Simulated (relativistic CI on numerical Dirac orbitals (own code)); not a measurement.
## Calculated levels, Cm LXI

Method of calculation: Dirac-Coulomb-Breit CI, separate exchange-only KLI orbitals for each configuration, model QED, unscaled Slater integrals (own radial code, finite nucleus).

Configuration list (outside the closed core [Ar] 3d10): 4s2.4p6, 4s2.4p5.4d, 4s2.4p5.4f, 4s.4p6.4d, 4s.4p6.4f, 4p6.4d.4f, 4s2.4p5.5s, 4s2.4p5.5p, 4s2.4p5.5d, 4s.4p6.5s, 4s2.4p5.5f, 4s.4p6.5p, 4s2.4p5.5g, 4p6.4f.5s, 4s.4p6.5d, 4s2.4p5.6s, 4s.4p6.5f, 4s2.4p5.6p, 4s.4p6.5g, 4s2.4p5.6d, 4s2.4p5.6f, 4p6.4d2, 4p5.4d3, 4p5.4d2.4f, 4p5.4d2.5s, 4p5.4d2.5p, 4p6.4f2, 4p5.4d.4f2, 4p5.4f3, 4p5.4f2.5s, 4p5.4f2.5p, 4p6.4d.5s, 4p5.4d.4f.5s, 4p5.4d.5s2, 4p5.4d.5s.5p. Double excitations out of closed p, d and f shells are left out; levels of such configurations are missing from the list, as are those of other unlisted configurations, and high levels can miss mixing partners. These lack a partner that the ground configuration has and come out too high: 4s2.4p5.5d, 4s2.4p5.5f, 4s2.4p5.5g, 4s2.4p5.6s, 4s2.4p5.6p.

```tsv
No.	Configuration	Term	J	E (10³ cm⁻¹)	%	Landé g	jj configuration (%)
1	4s2.4p6	1S	0	0.0	100		closed (100)
2	4s2.4p5.4d	3P°	0	1846.8	100		4p3/2^3 4d3/2 (100)
3	4s2.4p5.4d	3P°	1	1915.8	65	1.150	4p3/2^3 4d3/2 (98)
4	4s2.4p5.4d	3F°	3	1935.6	55	1.060	4p3/2^3 4d3/2 (100)
5	4s2.4p5.4d	3D°	2	1953.8	53	1.064	4p3/2^3 4d3/2 (100)
6	4s2.4p5.4d	3F°	4	2506.8	100	1.241	4p3/2^3 4d5/2 (100)
7	4s2.4p5.4d	1D°	2	2537.7	47	1.200	4p3/2^3 4d5/2 (100)
8	4s2.4p5.4d	3D°	3	2600.3	70	1.226	4p3/2^3 4d5/2 (100)
9	4s2.4p5.4d	1P°	1	2808.1	56	0.989	4p3/2^3 4d5/2 (97)
10	4s2.4p5.4f	3D	1	4760.7	99	0.492	4p3/2^3 4f5/2 (99)
11	4s2.4p5.4f	3D	2	4830.4	61	0.968	4p3/2^3 4f5/2 (92)
12	4s2.4p5.4f	3G	4	4832.6	55	1.028	4p3/2^3 4f5/2 (100)
13	4s2.4p5.4f	3F	3	4872.7	52	0.996	4p3/2^3 4f5/2 (99)
14	4s2.4p5.4d	3F°	2	4986.4	74	0.758	4p1/2 4p3/2^4 4d3/2 (100)
15	4s2.4p5.4f	3G	5	4991.1	100	1.192	4p3/2^3 4f7/2 (100)
16	4s2.4p5.4f	1F	3	5027.3	45	1.129	4p3/2^3 4f7/2 (99)
17	4s2.4p5.4f	3F	4	5072.6	70	1.170	4p3/2^3 4f7/2 (100)
18	4s2.4p5.4f	1D	2	5081.6	64	0.964	4p3/2^3 4f7/2 (92)
19	4s2.4p5.4d	3D°	1	5215.5	44	0.834	4p1/2 4p3/2^4 4d3/2 (99)
20	4s2.4p5.4d	3P°	2	5611.1	46	1.274	4p1/2 4p3/2^4 4d5/2 (100)
21	4s2.4p5.4d	3F°	3	5641.0	43	1.102	4p1/2 4p3/2^4 4d5/2 (100)
22	4s.4p6.4d	3D	1	6498.0	99	0.490	4s 4d3/2 (99)
23	4s.4p6.4d	3D	2	6534.1	69	1.103	4s 4d3/2 (98)
24	4s.4p6.4d	3D	3	7089.4	98	1.320	4s 4d5/2 (98)
25	4s.4p6.4d	1D	2	7188.7	69	1.042	4s 4d5/2 (99)
26	4s2.4p5.4f	3G	3	7901.1	73	0.818	4p1/2 4p3/2^4 4f5/2 (100)
27	4s2.4p5.4f	3F	2	7981.8	44	0.880	4p1/2 4p3/2^4 4f5/2 (99)
28	4s2.4p5.4f	3D	3	8105.2	52	1.194	4p1/2 4p3/2^4 4f7/2 (98)
29	4s2.4p5.4f	3G	4	8109.0	41	1.076	4p1/2 4p3/2^4 4f7/2 (100)
30	4s.4p6.4f	3F°	2	9395.2	100	0.658	4s 4f5/2 (100)
31	4s.4p6.4f	3F°	3	9416.9	73	1.051	4s 4f5/2 (97)
32	4s.4p6.4f	3F°	4	9578.8	100	1.242	4s 4f7/2 (100)
33	4s.4p6.4f	1F°	3	9625.4	73	1.015	4s 4f7/2 (97)
34	4s2.4p5.5s	3P°	2	11063.1	100	1.492	4p3/2^3 5s (100)
35	4s2.4p5.5s	1P°	1	11087.6	66	1.159	4p3/2^3 5s (100)
36	4s2.4p5.5p	3P	1	11721.0	49	1.509	4p3/2^3 5p1/2 (100)
37	4s2.4p5.5p	3D	2	11731.3	50	1.156	4p3/2^3 5p1/2 (100)
38	4p6.4d2	3F	2	13033.6	71	0.773	4d3/2^2 (99)
39	4s2.4p5.5p	1P	1	13101.2	55	1.316	4p3/2^3 5p3/2 (100)
40	4s2.4p5.5p	3D	3	13102.5	100	1.326	4p3/2^3 5p3/2 (100)
41	4s2.4p5.5p	3P	2	13140.9	67	1.327	4p3/2^3 5p3/2 (100)
42	4p6.4d2	3P	0	13144.6	66		4d3/2^2 (99)
43	4s2.4p5.5p	1S	0	13233.7	63		4p3/2^3 5p3/2 (100)
44	4p6.4d2	3F	3	13632.1	99	1.074	4d3/2 4d5/2 (99)
45	4p6.4d2	3P	2	13681.5	50	1.167	4d3/2 4d5/2 (99)
```

Energies count from the lowest computed level; ° marks odd parity. Filled j subshells are mostly left out of the jj labels.

The mean weight of the leading LS term, summed over parents, in these 45 levels is 69 %, and that of the leading jj configuration (from the same eigenvectors) 99 %, so jj coupling describes them better and the LS labels are nominal.

At this charge energies of transitions that change n are usually good to better than 1 %, and those within a shell (Δn = 0) to a few per cent.

LS names give the leading component of a level, which can be under half, so a name can repeat, a term be missing and a line seem to break the LS rules.

Run time: the calculation behind this took 4.4 s on one thread of Intel Xeon Platinum 8375C (Ice Lake). The host was shared, so the time is rough.
